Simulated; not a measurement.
Mulliken charges of C$_{2}$H$_{2}$F$_{2}$Si (`C#C[SiH](F)F`) from ωB97M-V/def2-TZVPP (PBE0-D4/def2-TZVP geometry).

```json
{"atom": "C1", "x (Å)": "0.019", "y (Å)": "0.918", "z (Å)": "1.732", "charge (e)": "0.006"}
{"atom": "C2", "x (Å)": "-0.002", "y (Å)": "0.352", "z (Å)": "0.669", "charge (e)": "-0.392"}
{"atom": "Si3", "x (Å)": "0.044", "y (Å)": "-0.503", "z (Å)": "-0.923", "charge (e)": "0.781"}
{"atom": "F4", "x (Å)": "-0.826", "y (Å)": "-1.821", "z (Å)": "-0.828", "charge (e)": "-0.292"}
{"atom": "F5", "x (Å)": "-0.610", "y (Å)": "0.422", "z (Å)": "-2.027", "charge (e)": "-0.292"}
{"atom": "H6", "x (Å)": "0.030", "y (Å)": "1.420", "z (Å)": "2.674", "charge (e)": "0.233"}
{"atom": "H7", "x (Å)": "1.406", "y (Å)": "-0.858", "z (Å)": "-1.343", "charge (e)": "-0.044"}
```

**Question.** By hand: the dipole of these point charges (1 e Å = 4.8032 D).

**Answer.** Σ q r = (0.400, 0.252, 0.543) e Å, of length 0.720 e Å = 3.46 D.

**Question.** How does the dipole of the full density compare? (An estimate is asked.)

**Answer.** The calculation gave: (0.242, 0.161, 0.344) e Å, 2.16 D; the point charges give 1.60 times that, at 1° from its direction.

Point charges leave out the atoms' own dipoles, such as those of lone pairs, and Mulliken's split depends on the basis, so the two needn't agree.

Wall-clock times of runs on this molecule (7 atoms): PBE0-D4/def2-TZVPP single point, 2.7 s; B97M-V/def2-TZVPP single point, 8.5 s; wB97M-V/def2-TZVPP single point, 11 s; PBE0-D4/def2-TZVP relaxation, 23 s; PBE0-D4/def2-TZVP vibrational analysis, 67 s. They ran on 2 threads (processor not recorded). The program was a development build.
